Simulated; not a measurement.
The gradient vanishes at this geometry of Sn2H6 (point group C1).

```xyz
8

Sn     0.1736    -0.0039    -1.3960
Sn     0.1489     0.5303     1.9175
H      0.1337     1.6537    -1.7501
H     -0.7756    -0.8977    -2.4916
H     -1.5871     0.8130     2.0917
H     -0.0173    -1.1787     2.3379
H      1.7478    -0.6244    -1.2898
H     -0.6707    -0.2922     0.1200
```
Charge 0, spin multiplicity 1.

Problem. A frequency calculation with PBE0-D3(BJ)/def2-TZVP with def2 ECPs, restricted follows. What does it show?

Solution. Minimum. Harmonic wavenumbers (cm⁻¹): 41, 59, 130, 322, 415, 440, 646, 654, 701, 719, 771, 895, 1717, 1732, 1739, 1961, 1990, 1998. The finite-difference Hessian keeps the D3 coordination weights fixed. Another start of this set ends 26.9 kcal/mol lower at this level ([SnH3][SnH3]; D3d). Spin–orbit coupling is left out, which matters for heavy atoms.
